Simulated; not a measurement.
The input (input.yaml):

```yaml
crystal:
  periodic: [false, false, false]
  atoms:
    - { symbol: B, position_ang: [-0.056561, 0.081921, 0.009228] }
    - { symbol: Cl, position_ang: [-0.005292, -0.438441, 1.703649] }
    - { symbol: F, position_ang: [1.051381, 0.416329, -0.623689] }
    - { symbol: "N", position_ang: [-1.322891, 0.043099, -0.713773] }
    - { symbol: H, position_ang: [-1.989624, -0.628602, -0.3827] }
    - { symbol: H, position_ang: [-1.025765, 1.8e-05, -1.745202] }
basis:
  gaussian: { orbitals: def2-SVP }
hamiltonian:
  xc: pbe
md:
  timestep: 0.5
  n_steps: 166
  ensemble: nvt_langevin
  temperature: 300.0
  initial_velocities: maxwell_boltzmann
  seed: 751648
  friction: 0.005
  temperature_schedule:
    - { n_steps: 41, end_temperature: 300.0 }
    - { n_steps: 125, end_temperature: 600.0 }
```

Run as:

```bash
$ dft run input.yaml --threads 1 --pin off --max-ram 2048MiB --backend cpu --events-out ev --progress --plain --runs-dir out
```

Hardware: 1 thread of Arm Neoverse V2, with other jobs on the host.

Task: Roughly how long does this run take, and how much memory?

Result: 3.4 min, with a peak of 0.11 GiB, for 167 ionic steps.
